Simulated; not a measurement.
Problem. Pu XLVIII, configuration [Kr] 4d10 4f1. Calculated with a radial shooting solver on a logarithmic mesh with Libxc functionals: non-relativistic Kohn-Sham, TPSS, spin-polarised, spherical densities, point nucleus; open shells are filled with parallel spins first (spin-orbit coupling, left out, can overturn this in heavy ions); meta-GGA in the generalised Kohn-Sham scheme; relativity is left out, which matters for an element this heavy. Some entries of the table are withheld. Estimate them.

orbital,occ.,eigenvalue (hartree),<r> (bohr),<1/r> (bohr^-1)
1s down,1,-3941.325,0.01608,93.46
1s up,1,-3941.325,0.01608,93.46
2s up,1,-751.7749,0.06725,22.18
2s down,1,-751.7719,0.06725,22.18
2p up,3,-730.1726,0.05671,22.22
2p down,3,-730.1707,0.05671,22.22
3s up,1,-248.1350,0.1655,8.848
3s down,1,-248.0471,0.1655,8.850
3p up,3,-237.8281,0.1569,8.803
3p down,3,-237.7482,0.1568,8.806
3d up,5,-218.7712,0.1358,8.730
3d down,5,-218.7127,0.1358,8.732
4s up,1,-111.8734,0.3301,(1)
4s down,1,-111.7960,0.3302,(2)
4p up,3,-107.0724,0.3261,(3)
4p down,3,-106.9911,0.3262,(4)
4d up,5,-98.39704,0.3143,4.188
4d down,5,-98.30489,0.3145,4.185
4f up,1,-87.37089,0.2857,(5)
4f down,0,-87.25162,0.2859,(6)

Solution. 
(1) 4s up <1/r> (bohr^-1): 4.348
(2) 4s down <1/r> (bohr^-1): 4.345
(3) 4p up <1/r> (bohr^-1): 4.292
(4) 4p down <1/r> (bohr^-1): 4.289
(5) 4f up <1/r> (bohr^-1): 4.023
(6) 4f down <1/r> (bohr^-1): 4.021

Time and hardware: the calculation behind this needed 0.14 s (wall time) on one thread (processor not recorded).
